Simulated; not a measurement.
Cn, 112 electrons, occupied as [Rn] 5f14 6d10 7s2 (a chosen configuration; the ground configuration is not known).

All-electron calculation, non-relativistic Kohn-Sham, r2SCAN, spin-polarised, spherical densities, point nucleus; meta-GGA in the generalised Kohn-Sham scheme; relativity is left out, which matters for an element this heavy. Program: a radial shooting solver on a logarithmic mesh with Libxc functionals.

Energy parts (Ry):
| part | energy |
|---|---|
| total | -81887.1876 |
| kinetic | 81873.8299 |
| electron-nucleus | -194097.2797 |
| Hartree | 31538.5860 |
| exchange-correlation | -1202.3237 |

Orbitals (lengths in bohr, moments of r in powers of bohr):
orbital  occ.  eigenvalue (Ry)      <r^2>   <1/r>
1s          2        -11117.45  0.0002429   111.4
2s          2        -2010.070   0.003675   26.65
2p          6        -1956.660   0.002686   26.70
3s          2        -542.4779    0.02149   10.69
3p          6        -515.2691    0.01943   10.66
3d         10        -464.4449    0.01445   10.62
4s          2        -153.3709    0.09007   5.042
4p          6        -139.9145    0.08875   4.971
4d         10        -114.6455    0.08428   4.842
4f         14        -79.13457    0.07170   4.663
5s          2        -37.64756     0.3423   2.479
5p          6        -31.71445     0.3598   2.398
5d         10        -20.93265     0.4037   2.225
5f         14         -7.15372     0.5350   1.896
6s          2         -5.93391      1.520   1.116
6p          6         -3.97878      1.800   1.021
6d         10         -0.94152      3.194  0.7787
7s          2         -0.36680      13.14  0.3667

The highest occupied level is 7s at -4.991 eV. Virial ratio -V/T = 2.00016. The density falls to 0.001 e/bohr^3 at r = 4.77 bohr. The electron density at the nucleus is 1.021e+06 e/bohr^3. Summed over all electrons, <r^2> = 89.31 bohr^2, which gives a Langevin (diamagnetic) susceptibility term of -70.7 x 10^-6 cm^3/mol.

The calculation behind this took 0.53 s (wall time) on one thread (processor not recorded).
